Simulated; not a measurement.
Consider the redistribution: `[OH][Au]` + `C[O][Sn]([O]C)([O]C)[O]C` → `C[O][Au]` + `C[O][Sn]([OH])([O]C)[O]C`.

Program: an electronic-structure code. Geometries: PBE0-D4/def2-TZVP. ΔE: electronic, gas phase. CCSD(T)/CBS adds triple-zeta CCSD(T) − MP2 to the extrapolated MP2 energy (def2 sets, frozen cores). DFT in def2-TZVPP. def2 core potentials past Kr. For Au, Sn outer-core shells are correlated without core-valence functions, which leaves a few kJ/mol of doubt a bond. One conformer a species, not always the lowest.

`[OH][Au]`:

Z-matrix (Å, degrees):
```
O
Au 1 1.952
H 1 0.965 2 104.8
```

`C[O][Sn]([O]C)([O]C)[O]C`:

Cartesian coordinates in Å:
```
C 0.694 2.381 -1.522
O 0.192 1.913 -0.288
Sn 0.000 0.000 0.000
O -1.166 -0.826 -1.318
C -2.498 -0.376 -1.444
O -0.714 -0.143 1.802
C -0.978 -1.420 2.344
O 1.689 -0.943 -0.197
C 2.782 -0.585 0.623
H 0.721 3.473 -1.476
H 1.712 2.025 -1.722
H 0.059 2.092 -2.369
H -2.556 0.680 -1.734
H -2.975 -0.970 -2.228
H -3.073 -0.509 -0.519
H -1.369 -1.277 3.354
H -0.075 -2.039 2.413
H -1.727 -1.973 1.764
H 2.570 -0.733 1.689
H 3.623 -1.228 0.351
H 3.090 0.458 0.477
```

`C[O][Au]`:

Cartesian coordinates in Å:
```
C 0.084 0.476 -0.108
O -0.526 -0.720 -0.501
Au -0.276 -2.239 0.709
H 1.177 0.408 -0.045
H -0.159 1.204 -0.894
H -0.300 0.871 0.840
```

`C[O][Sn]([OH])([O]C)[O]C`:

```xyz
18

C     0.700    2.269    1.257
O     1.562    1.399    0.549
Sn    0.937   -0.318   -0.108
O     2.451   -1.525   -0.169
O    -0.475   -0.867    1.119
C    -1.154   -2.090    0.929
O     0.210   -0.304   -1.911
C    -0.961    0.433   -2.186
H    -0.002    2.778    0.586
H     0.125    1.752    2.032
H     1.321    3.029    1.738
H     3.196   -1.180    0.332
H    -1.968   -2.136    1.658
H    -0.499   -2.953    1.094
H    -1.591   -2.176   -0.073
H    -0.778    1.515   -2.170
H    -1.297    0.162   -3.190
H    -1.777    0.212   -1.486
```

```json
{"level": "r2SCANh-D4", "ΔE (kcal/mol)": "-2.4", "difference from CCSD(T)/CBS": "-1.5"}
{"level": "BHLYP-D4", "ΔE (kcal/mol)": "-1.0", "difference from CCSD(T)/CBS": "-0.1"}
{"level": "PBE-QIDH", "ΔE (kcal/mol)": "-1.6", "difference from CCSD(T)/CBS": "-0.7"}
{"level": "PBE0", "ΔE (kcal/mol)": "-2.1", "difference from CCSD(T)/CBS": "-1.2"}
{"level": "r2SCANh", "ΔE (kcal/mol)": "-2.7", "difference from CCSD(T)/CBS": "-1.8"}
{"level": "CAM-B3LYP", "ΔE (kcal/mol)": "-1.6", "difference from CCSD(T)/CBS": "-0.7"}
{"level": "MP2/def2-TZVPP", "ΔE (kcal/mol)": "-0.9", "difference from CCSD(T)/CBS": "0.0"}
{"level": "MP2/def2-QZVPP", "ΔE (kcal/mol)": "-0.5", "difference from CCSD(T)/CBS": "0.4"}
{"level": "HF/CBS(def2)", "ΔE (kcal/mol)": "-0.6", "difference from CCSD(T)/CBS": "0.3"}
{"level": "MP2/CBS(def2)", "ΔE (kcal/mol)": "-0.3", "difference from CCSD(T)/CBS": "0.6"}
{"level": "CCSD(T)/CBS", "ΔE (kcal/mol)": "-0.9", "difference from CCSD(T)/CBS": "0"}
```

Largest T1 diagnostic among the species: 0.033, so the coupled-cluster value is less sure than usual.

From PBE to PBE0 (25 % exact exchange), in def2-TZVPP and without D4, ΔE moves by +1.0 kcal/mol. Leaving LDA and LC-ωPBE aside and taking each functional with its dispersion term where it has one, the values, not all of them listed here, spread over 2.3 kcal/mol, from r2SCAN-D4 to ωB97X-V. LDA lies −0.8 kcal/mol from PBE without D4.

CCSD(T)/CBS has its own doubt, a few kJ/mol and more with outer-core shells, so smaller differences from it don't rank the levels.

Wall-clock times of runs on species here (3 to 21 atoms): PBE0-D4/def2-TZVPP single point (4 runs), 1.2 to 2.7 s each on 2 to 4 threads, plus one NVIDIA H100 GPU for 2 of the runs; r2SCANh-D4/def2-TZVPP single point (4 runs), 2 to 4.4 s each on 2 to 4 threads, plus one NVIDIA H100 GPU for 2 of the runs; LC-wPBE/def2-TZVPP single point (3 runs), 1.3 to 4 s each on 2 to 4 threads, plus one NVIDIA H100 GPU for 2 of the runs; MP2/def2-QZVPP single point (3 runs), 6 to 9 s each on 2 to 4 threads, plus one NVIDIA H100 GPU for 2 of the runs; PBE0-D4/def2-TZVP relaxation (4 runs), 6.5 to 28 s each on 2 to 4 threads, plus one NVIDIA H100 GPU for 2 of the runs; CCSD(T)/def2-TZVPP single point (4 runs), 7 to 35 s each on 2 to 4 threads, plus one NVIDIA H100 GPU for 2 of the runs. The processor was AMD EPYC 7R13 (where recorded). Some hosts and some GPUs were shared, so the times are rough. The program was a development build.
